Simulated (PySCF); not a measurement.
Input of a run (PBE0-D3(BJ)/def2-SVP geometry optimisation, gas phase (PySCF 2.14.0)), started from GFN2-xTB:
```
{"job": {"xc": "PBE0", "basis": "def2-SVP", "d3": "d3bj", "grid": 1, "shake": 0.01, "kind": "geom"}, "charge": 0, "multiplicity": 1}
C      2.334510     1.100920    -0.023140
Si     1.396170    -0.527880     0.179330
C     -0.096380    -0.437930     1.402490
Si    -1.311540    -0.607050    -0.013880
C     -2.247160     1.030780    -0.383870
Cl    -3.374390     1.387740     0.963430
C      0.132970    -0.879370    -1.213330
H      2.907550     1.372880     0.854100
H      1.617080     1.948160    -0.180740
H      2.997890     1.088960    -0.857240
H      2.341430    -1.617270     0.449930
H     -0.145950     0.473360     2.008930
H     -0.130020    -1.253720     2.102820
H     -2.368840    -1.664690     0.100920
H     -1.570590     1.873760    -0.434810
H     -2.843310     1.020630    -1.272300
H      0.179000    -1.880210    -1.598890
H      0.154050    -0.211380    -2.069490
```

Output (energies in Eh, forces in Eh/bohr):
```
step   0  E = -1197.23844164  max force = 0.032705
step   1  E = -1197.24494944  max force = 0.004358
step   2  E = -1197.24542260  max force = 0.001113
step   3  E = -1197.24549533  max force = 0.000911
step   4  E = -1197.24553906  max force = 0.000765
step   5  E = -1197.24556975  max force = 0.000711
step   6  E = -1197.24560125  max force = 0.000803
step   7  E = -1197.24563308  max force = 0.000733
step   8  E = -1197.24566210  max force = 0.000742
step   9  E = -1197.24568309  max force = 0.000563
step  10  E = -1197.24569866  max force = 0.000536
step  11  E = -1197.24571170  max force = 0.000596
step  12  E = -1197.24572256  max force = 0.000948
step  13  E = -1197.24572895  max force = 0.000858
step  14  E = -1197.24573175  max force = 0.000330
optimisation converged
```

Question: Summarise the run.

Answer: The energy falls by 19.1 kJ/mol over 15 energy and gradient evaluations, the largest force component goes from 0.0327 to 3.3e-04 Eh/bohr, and the atoms move by 0.243 Å rms after alignment. The bond that changes most is C1–H10 (Si-methyl carbon to methyl hydrogen), which lengthens by 0.035 Å. Bonds longer at the end by more than 0.005 Å: 9 of 18; shorter: 4. Among the angles that change most is Si2–C7–Si4, from 90.9° to 87.1°. Among the dihedrals that turn most is H11–Si2–C7–H17, from 6° to 18°. The energy never rose by more than 1e-6 Eh on the way. The first step brought 89 % of the lowering.

Question: What are the final bond lengths?

Answer: C1–Si2 1.877 Å, Si2–C3 1.906 Å, C3–Si4 1.894 Å, Si4–C5 1.894 Å, C5–Cl6 1.793 Å, Si4–C7 1.902 Å, Si2–C7 1.910 Å, C1–H8 1.101 Å, C1–H9 1.101 Å, C1–H10 1.101 Å, Si2–H11 1.498 Å, C3–H12 1.100 Å, C3–H13 1.102 Å, Si4–H14 1.495 Å, C5–H15 1.100 Å, C5–H16 1.100 Å, C7–H17 1.103 Å, C7–H18 1.100 Å. Numbering counts from 1 in the input's order; the species is `C[Si@H]1C[Si@@H](CCl)C1`.

The run used 165 basis functions and 93 SCF cycles in all. The run took 2.8 min on Arm Neoverse V2, one thread, no GPU (shared host), and the process peaked at 0.70 GiB of memory.

Not checked by PBE0-D3(BJ)/def2-SVP frequencies. The numbers are those of one conformer.
